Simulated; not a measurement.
C₃H₇, charge +1, singlet, geometry from GFN2-xTB (a state made from the parent by changing its charge); the program with MP2/def2-SVP.

The program was given this input:
Input:
```yaml
crystal:
  periodic: [false, false, false]
  atoms:
    - {symbol: C, position_ang: [1.24701992, 0.22197963, 0.19072894]}
    - {symbol: C, position_ang: [0.03215475, -0.27921982, -0.35640899]}
    - {symbol: C, position_ang: [-1.27506950, 0.02159251, 0.12017772]}
    - {symbol: H, position_ang: [1.91425546, -0.61745011, 0.44033137]}
    - {symbol: H, position_ang: [1.12260656, 0.88662236, 1.04259355]}
    - {symbol: H, position_ang: [1.83835994, 0.70493350, -0.60250462]}
    - {symbol: H, position_ang: [0.10928443, -0.94898519, -1.21132822]}
    - {symbol: H, position_ang: [-1.81431902, -0.91369587, 0.33603075]}
    - {symbol: H, position_ang: [-1.89021454, 0.40868774, -0.70680523]}
    - {symbol: H, position_ang: [-1.30460378, 0.69377365, 0.97469641]}
basis:
  gaussian:
    orbitals: def2-SVP
total_charge: 1
magnetization: {spin_polarized: false}
correlation: {method: mp2}
accuracy: high
```

Output, abridged:

```
Functional definition: HF
1932 factors; integrals over basis functions are off by at most 3.2e-9 eV
mean field evaluation 1: about -3188.4785 eV, gradient 3.4e1 eV
mean field evaluation 2: about -3188.4825 eV, gradient 3.4e1 eV
mean field evaluation 4: about -3191.7211 eV, gradient 2.5e0 eV
mean field evaluation 8: about -3191.7614 eV, gradient 5.2e-4 eV
mean field -3191.76140341 eV, -117.2950681218 hartree, gradient 1.7e-8 eV, S^2 0.000000; 0 other end points of the search recorded, 0 dependent functions left out
3 core orbitals not correlated
reference -3191.76140341 eV, -117.2950681218 hartree; 9, 9 occupied and 65, 65 virtual orbitals, 1932 factors
second order -10.88280818 eV of doubles, -0.00000000 eV of singles
Total energy: -3202.64421159 eV, -117.6950039458 hartree
```
